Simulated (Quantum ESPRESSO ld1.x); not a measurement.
Species: Th+. Configuration: [Hg] 6p4 6d3 7s2 (not the ground configuration). All-electron calculation, non-relativistic Kohn-Sham, LDA (Slater exchange, VWN5 correlation), spin-polarised, spherical densities, point nucleus; open shells are filled with parallel spins first; relativity is left out, which matters for an element this heavy. Program: ld1.x of Quantum ESPRESSO 7.5.

Normalised radial functions P(r) = r R(r), r in bohr:

r           6s up  6p down    7s up
0.001456   0.0407   0.0016   0.0172
0.001695   0.0463   0.0021   0.0196
0.00199    0.0529   0.0028   0.0224
0.002335   0.0600   0.0038   0.0254
0.00274    0.0677   0.0052   0.0287
0.003215   0.0759   0.0070   0.0321
0.003773   0.0842   0.0094   0.0356
0.004428   0.0925   0.0126   0.0391
0.005196   0.1002   0.0167   0.0424
0.006098   0.1067   0.0221   0.0451
0.007156   0.1112   0.0290   0.0471
0.008398   0.1127   0.0377   0.0477
0.009855   0.1100   0.0484   0.0465
0.01147    0.1023   0.0608   0.0433
0.01346    0.0876   0.0761   0.0371
0.0158     0.0650   0.0936   0.0275
0.01854    0.0338   0.1126   0.0143
0.02176   -0.0054   0.1317  -0.0023
0.02553   -0.0509   0.1490  -0.0216
0.02996   -0.0986   0.1611  -0.0417
0.03516   -0.1422   0.1641  -0.0602
0.04126   -0.1730   0.1533  -0.0732
0.04842   -0.1813   0.1243  -0.0767
0.05682   -0.1579   0.0745  -0.0668
0.06668   -0.0982   0.0050  -0.0415
0.07825   -0.0060  -0.0771  -0.0024
0.0911     0.0979  -0.1538   0.0416
0.1069     0.1978  -0.2133   0.0838
0.1255     0.2536  -0.2283   0.1072
0.1472     0.2336  -0.1810   0.0985
0.1728     0.1255  -0.0696   0.0524
0.2027    -0.0495   0.0841  -0.0219
0.2379    -0.2338   0.2335  -0.0997
0.2792    -0.3488   0.3195  -0.1474
0.3276    -0.3283   0.2939  -0.1368
0.3845    -0.1549   0.1443  -0.0611
0.4512     0.1199  -0.0906   0.0564
0.5295     0.3869  -0.3286   0.1674
0.6214     0.5230  -0.4714   0.2174
0.7234     0.4567  -0.4518   0.1770
0.8489     0.1825  -0.2528   0.0464
0.9962    -0.2158   0.0776  -0.1287
1.169     -0.6053   0.4398  -0.2772
1.372     -0.8660   0.7272  -0.3331
1.61      -0.9378   0.8677  -0.2621
1.889     -0.8346   0.8471  -0.0759
2.217     -0.6264   0.7050   0.1714
2.602     -0.3992   0.5085   0.4060
3.053     -0.2152   0.3194   0.5639
3.583     -0.0972   0.1739   0.6130
4.205     -0.0361   0.0811   0.5584
4.895     -0.0115   0.0333   0.4420
5.744     -0.0027   0.0107   0.2968
6.741     -0.0005   0.0027   0.1690
7.91      -0.0001   0.0005   0.0803
9.283     0.0000   0.0001   0.0313
10.89     0.0000   0.0000   0.0097
12.78     0.0000   0.0000   0.0024

6s up: eigenvalue -47.639 eV, 5 radial nodes at r = 0.0213, 0.0790, 0.194, 0.422, 0.916 bohr, <r> = 1.70 bohr, 90 % of the charge inside 2.40 bohr. 6p down: eigenvalue -31.358 eV, 4 radial nodes at r = 0.0674, 0.186, 0.426, 0.962 bohr, <r> = 1.88 bohr, 90 % of the charge inside 2.69 bohr. 7s up: eigenvalue -9.985 eV, 6 radial nodes at r = 0.0213, 0.0789, 0.194, 0.419, 0.887, 1.99 bohr, <r> = 3.88 bohr, 90 % of the charge inside 5.50 bohr.

Time and hardware: the run behind this took 1.8 s on one thread (processor not recorded).
